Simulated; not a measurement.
`Cl[BH][ZnH]` + NH₃ → `NBCl` + `[ZnH2]` at 600 K and 1 bar (cleavage of the B–Zn bond).

Computed with an electronic-structure code on PBE0-D4/def2-TZVP structures; ΔE is electronic, products minus reactants. CCSD(T)/CBS adds triple-zeta CCSD(T) − MP2 to the extrapolated MP2 energy (def2 sets, frozen cores). This one scheme is used for every species. Scalar relativity is left out up to krypton. Each species was taken in one conformer, which may not be the lowest.

```tsv
species	CCSD(T)/CBS energy (Eh)	H − E (kJ/mol)	S (J/(mol·K))
`Cl[BH][ZnH]`	-2264.14522	88.3	351.9
NH₃	-56.50880	112.4	219.5
`NBCl`	-541.16722	143.2	318.2
`[ZnH2]`	-1779.54550	52.6	230.0
```

H − E and S are ideal-gas, rigid-rotor, harmonic terms from PBE0-D4/def2-TZVP, for one conformer and one mirror image of each species. 1 Eh = 2625.50 kJ/mol, R = 8.31446 J/(mol·K).

Question: By hand: ΔE, ΔH, ΔS and ΔG.

Answer: ΔE = (-541.16722) + (-1779.54550) − (-2264.14522) − (-56.50880) = -0.05870 Eh = -154.1 kJ/mol. Δ(H − E) = 143.2 + 52.6 − 88.3 − 112.4 = -4.9, so ΔH = -159.0 kJ/mol. ΔS = 318.2 + 230.0 − 351.9 − 219.5 = -23.2 J/(mol·K). ΔG = -159.0 − 600 × (-23.2)/1000 = -145.1 kJ/mol.

Question: By hand: the equilibrium constant, and the temperature at which ΔG would vanish if ΔH and ΔS stayed fixed.

Answer: log₁₀ K = −ΔG/(RT ln 10) = 12.6. ΔG = 0 at ΔH/ΔS = 6853 K, far beyond where these terms or the molecules hold.

ΔH outweighs TΔS. A doubt of 5 kJ/mol in ΔE shifts log₁₀ K by 0.4 here. Other conformers and mirror images would add mixing entropy, several J/(mol·K) or more a flexible species. These are equilibria of isolated gas molecules and say nothing of rates. Largest T1 diagnostic: 0.016 (customary marks: 0.02 for closed shells, 0.045 for open ones).

Wall-clock times of runs on species here (3 to 6 atoms): PBE0-D4/def2-TZVP relaxation (4 runs), 2.4 to 18 s each; PBE0-D4/def2-TZVP vibrational analysis (4 runs), 7.5 to 80 s each. They ran on 2 threads of AMD EPYC 7R13 or Arm Neoverse V1 (where recorded). Some hosts were shared, and the program was a development build.
